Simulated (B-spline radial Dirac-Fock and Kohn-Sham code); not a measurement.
Compton profile of Lr⁶⁴⁺

System: lawrencium as Lr⁶⁴⁺ in the configuration [Kr] 4d3.

The run's input, task.json:

```json
{"items": [{
  "Z": 103,
  "q": 64,
  "cfg": [[1, 0, 2], [2, 0, 2], [2, 1, 6], [3, 0, 2], [3, 1, 6], [3, 2, 10], [4, 0, 2], [4, 1, 6], [4, 2, 3]],
  "A": 266,
  "rrms": 5.9465,
  "do": ["scatter"],
  "s": [0.0, 0.05, 0.1, 0.15, 0.2, 0.25, 0.3, 0.35, 0.4, 0.45, 0.5, 0.6, 0.7, 0.8, 0.9, 1.0, 1.1, 1.2, 1.4, 1.6, 1.8, 2.0, 2.5, 3.0, 3.5, 4.0, 5.0, 6.0],
  "pz": [0, 0.1, 0.15, 0.21, 0.31, 0.46, 0.68, 0.99, 1.4, 2.1, 3.1, 4.6, 6.7, 9.8, 14.0, 21.0, 31.0, 45.0, 66.0, 97.0, 140.0],
  "hv_scatter": [5000, 8047.8, 10000, 17479.3, 30000, 50000, 200000, 1000000]
}]}
```

Run with: `python xray_run.py task.json out`

The computed values come from an atomic code on a B-spline grid: the impulse approximation on Dirac-Fock densities. pz is in atomic units of momentum; subshell profiles are per electron, for a selection of subshells; open shells are spread over both j values by their weights.

```tsv
pz	J total	J 2s1/2	J 3s1/2	J 3p1/2	J 4d5/2
0	1.250	0.0223	0.0481	0.0279	0.0427
0.68	1.246	0.0223	0.0478	0.0279	0.0427
0.99	1.242	0.0222	0.0475	0.0279	0.0427
1.4	1.234	0.0222	0.0470	0.0279	0.0427
2.1	1.214	0.0221	0.0457	0.0279	0.0427
3.1	1.171	0.0218	0.0431	0.0278	0.0426
4.6	1.077	0.0213	0.0378	0.0276	0.0418
6.7	0.9066	0.0203	0.0291	0.0266	0.0373
9.8	0.6718	0.0182	0.0168	0.0235	0.0232
14	0.4752	0.0149	0.00696	0.0166	0.00703
21	0.2780	0.00919	0.00379	0.00608	0.00279
31	0.1300	0.00364	0.00292	0.00129	0.00172
45	0.05419	0.000901	0.000726	0.000997	0.000359
66	0.01971	0.000512	0.000122	0.000567	3.27e-05
97	0.007054	0.000415	0.000104	0.000164	1.81e-06
140	0.002560	0.000201	5.28e-05	3.73e-05	< 1e-6
```

J(0) = 1.250. The 4p3/2 subshell gives the largest part, 18 %.

Mean momentum ⟨p⟩ by subshell (a.u.): 1s1/2 142, 2s1/2 50.1, 2p1/2 64.2, 2p3/2 47.3, 3s1/2 24.6, 3p1/2 29.1, 3p3/2 24.2, 3d3/2 28.8, 3d5/2 27.5, 4s1/2 14.8, 4p1/2 16.6, 4p3/2 14.8, 4d3/2 16.7, 4d5/2 16.2.
